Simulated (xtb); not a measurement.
xtb input:

```bash
xtb mol.xyz --gfn 1 --sp --chrg -1 --uhf 1
```
mol.xyz:
```
3

N     -0.02699966     0.15274597    -1.17841921
N      0.06098592    -0.33245251    -0.09505232
O     -0.02973799     0.15724322     1.11428760
```

**Question.** Predict the final energy.

**Answer.** -11.15113 Eh (GFN1-xTB).
